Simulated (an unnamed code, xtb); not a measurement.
C5H6B2O: 8 structures ranked

8 gas-phase structures of C5H6B2O, from a drawn sample of its isomers (lower ones may exist). Each was relaxed with GFN2-xTB; where two conformers were screened, the lower at r2SCAN-D4/def2-SVP//GFN2-xTB is listed:

A. a singlet given by its coordinates
B. a singlet given by its coordinates
C. `BC1=C(C=O)C=CB1`, a singlet
D. `BC1=CBC(C=O)=C1`, a singlet
E. `BC1=CC(C=O)=CB1`, a singlet
F. `BC1=CBC=C1C=O`, a singlet
G. `BC1=C(C=O)BC=C1`, a singlet
H. `BC1=CC=C(C=O)B1`, a singlet

B (Å):

```xyz
14

C     0.1964   -1.1716   -0.0438
C     1.4454   -1.1703    0.6002
C     1.7533   -2.4959    0.8917
C     0.7494    1.0818    0.0340
C    -0.1814    0.2002   -0.3781
B    -0.2868   -2.6515   -0.1494
B     1.9235    0.2957    0.7461
O     0.8948   -3.3673    0.5305
H    -0.3690   -3.0539   -1.2623
H    -1.2742   -2.9109    0.4527
H     2.6536   -2.8467    1.3877
H     2.8682    0.7303    1.2702
H     0.6434    2.1449   -0.1248
H    -1.1016    0.4306   -0.8926
```

Close contacts (Å): C1–C2 1.41, C1–C5 1.46, C1–B6 1.56, C2–C3 1.39, C2–B7 1.55, C3–O8 1.28, C4–C5 1.35, C4–B7 1.58, B6–O8 1.54, C3–H11 1.09, C4–H13 1.08, C5–H14 1.08, B6–H9 1.19, B6–H10 1.19, B7–H12 1.16.

A (Å):

```csv
atom,x (Å),y (Å),z (Å)
C,0.0124,-1.1506,0.0658
C,1.3614,-1.2198,0.4024
C,1.7039,-2.5352,0.7019
C,2.0288,0.0885,0.3389
C,1.1514,1.0386,-0.0301
B,-0.5258,-2.6115,0.1773
B,-0.2580,0.3851,-0.2273
O,0.7423,-3.3675,0.6064
H,-1.3414,-2.7756,1.0233
H,-0.9099,-3.1010,-0.8314
H,2.6815,-2.9035,0.9982
H,3.0767,0.2186,0.5630
H,1.4432,2.0723,-0.1361
H,-1.2670,0.9061,-0.4889
```

Close contacts (Å): C1–C2 1.39, C1–B6 1.56, C1–B7 1.59, C2–C3 1.39, C2–C4 1.47, C3–O8 1.28, C4–C5 1.34, C5–B7 1.57, B6–O8 1.54, C3–H11 1.09, C4–H12 1.08, C5–H13 1.08, B6–H9 1.19, B6–H10 1.19, B7–H14 1.17.

Task: Make a reasoned guess at their ranking by r2SCAN-D4/def2-SVP//GFN2-xTB single-point energy.

Result: Calculated order at r2SCAN-D4/def2-SVP//GFN2-xTB: B (0.0), A (37.0), H (136.7), E (137.7), C (140.5), D (146.9), G (150.1), F (164.4) kJ/mol. Less than 1 kcal/mol parts H and E; E and C; D and G, so the order within those pairs means little.

Energies above the lowest of each column, in kJ/mol; the last columns are at r2SCAN-D4/def2-SVP geometries and were run for some of them only (a dash: not run or not comparable):

| structure | GFN2-xTB | HF/STO-3G | r2SCAN-D4/def2-SVP//GFN2-xTB | r2SCAN-D4/def2-SVP | CCSD(T)/def2-SVP + ΔMP2/def2-TZVPP |
| --- | --- | --- | --- | --- | --- |
| B | 0.0 | 0.0 | 0.0 | 0.0 | 0.0 |
| A | 25.5 | 48.7 | 37.0 | 35.5 | 35.5 |
| H | 147.1 | 189.6 | 136.7 | – | – |
| E | 151.5 | 185.3 | 137.7 | – | – |
| C | 138.4 | 209.8 | 140.5 | – | – |
| D | 146.9 | 192.9 | 146.9 | – | – |
| G | 141.0 | 215.4 | 150.1 | – | – |
| F | 156.2 | 199.1 | 164.4 | – | – |

Every level run on B puts it lowest or level with the lowest. Some further structures that were screened fall inside this span and aren't listed. Flexible structures stand in one conformer each, not always the lowest. Frequencies (GFN2-xTB) were run for A, B alone. Large T1 diagnostics make some coupled-cluster values less sure. ΔMP2 is the change of the MP2 energy from the smaller to the larger basis.

Over these structures GFN2-xTB departs from r2SCAN-D4/def2-SVP//GFN2-xTB by 6.9 kJ/mol on average once a common shift is removed. The r2SCAN-D4/def2-SVP//GFN2-xTB energy: about 2.7 s on a shared host (unnamed code, xtb 6.7.1).

Hardware for the timed run behind this: 2 threads of Intel Xeon Platinum 8488C (Sapphire Rapids). The machine was shared with other jobs. The unnamed code was a development build.
